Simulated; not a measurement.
Program: an electronic-structure code. Geometries: PBE0-D4/def2-TZVP. ΔE: electronic, gas phase. CCSD(T)/CBS adds triple-zeta CCSD(T) − MP2 to the extrapolated MP2 energy (def2 sets, frozen cores). DFT in def2-TZVPP. HSE06 is defined as in plane-wave codes. Scalar relativity is left out up to krypton. One conformer a species, not always the lowest.

`C[N](C)[Zn][O][SiH3]` + silanol → `[SiH3][O][Zn][O][SiH3]` + dimethylamine  (ligand exchange at a Zn–N bond)

```tsv
level	ΔE (kJ/mol)	difference from CCSD(T)/CBS
revPBE-D4	-41.3	13.3
HSE06-D4	-48.2	6.4
CAM-B3LYP-D4	-52.7	1.9
PBE0	-50.0	4.6
r2SCANh	-51.2	3.4
HSE06	-50.0	4.6
MP2/def2-TZVPP	-49.3	5.3
CCSD(T)/def2-TZVPP	-52.8	1.8
SCS-MP2/def2-QZVPP	-56.9	-2.3
MP2/CBS(def2)	-51.1	3.5
CCSD(T)/CBS	-54.6	0
```

Largest T1 diagnostic among the species: 0.015.

From BLYP to BHLYP (50 % exact exchange), in def2-TZVPP and without D4, ΔE moves by −11.4 kJ/mol. The D4 term adds +3.4 kJ/mol with B3LYP and +1.9 kJ/mol with PBE0; it sums over pairs of atoms, weighted by their polarisabilities, and B3LYP, whose exchange is more repulsive, gets the larger term. At CCSD(T), def2-SVP lies −10.5 kJ/mol from the extrapolated value and def2-TZVPP +1.8 kJ/mol.

B3LYP here is the variant with VWN-RPA as its local correlation; programs differ in this.

CCSD(T)/CBS has its own doubt, a few kJ/mol, so smaller differences from it don't rank the levels.

Wall times of runs on species here (6 to 15 atoms): CCSD(T)/def2-SVP single point (2 runs), 0.4 to 1.4 s each on 2 threads; PBE0-D4/def2-TZVP vibrational analysis (4 runs), 22 s to 2.9 min each on 2 threads, plus one NVIDIA H100 GPU for 2 of the runs. The processor was AMD EPYC 7R13 (where recorded). Some hosts and some GPUs were shared, so the times are rough. The program was a development build.
